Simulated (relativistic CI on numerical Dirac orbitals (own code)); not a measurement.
# Crystal-field levels of Mt⁴⁺, 6d5

Calculated by Dirac-Coulomb-Breit CI, orbitals from a KLI potential per configuration, a model potential for QED, valence Slater integrals scaled by 0.9, one configuration in a parametric crystal field (own radial code). With so little scaling, terms lie 10 to 35 % too far apart, which can change the order of excited levels.

Field parameters in Wybourne normalisation: D3d B²₀ = −7Dσ, B⁴₀ = −14Dq − 21Dτ, B⁴₃ = −14√(10/7) Dq. The field is a parameter set, without covalency.

S is read from ⟨S²⟩ = S(S + 1).

Levels (cm⁻¹, degeneracy): 0 (2), 11284 (2), 12155 (2), 17668 (2), 18094 (2), 20201 (2), 24474 (2), 25147 (2), 27645 (2), 28492 (2), 28762 (2), 29042 (2).

Problem. Which field gives this pattern?
A. D3d, 10Dq = 24100, Dσ = 760, Dτ = -360 cm⁻¹
B. D3d, 10Dq = 24100, Dσ = 1200, Dτ = -360 cm⁻¹
C. D3d, 10Dq = 24100, Dσ = -980, Dτ = -360 cm⁻¹
D. D3d, 10Dq = 24100, Dσ = 550, Dτ = -360 cm⁻¹

Solution. B. D3d, 10Dq = 24100, Dσ = 1200, Dτ = -360 cm⁻¹, ground level with S = 0.99.
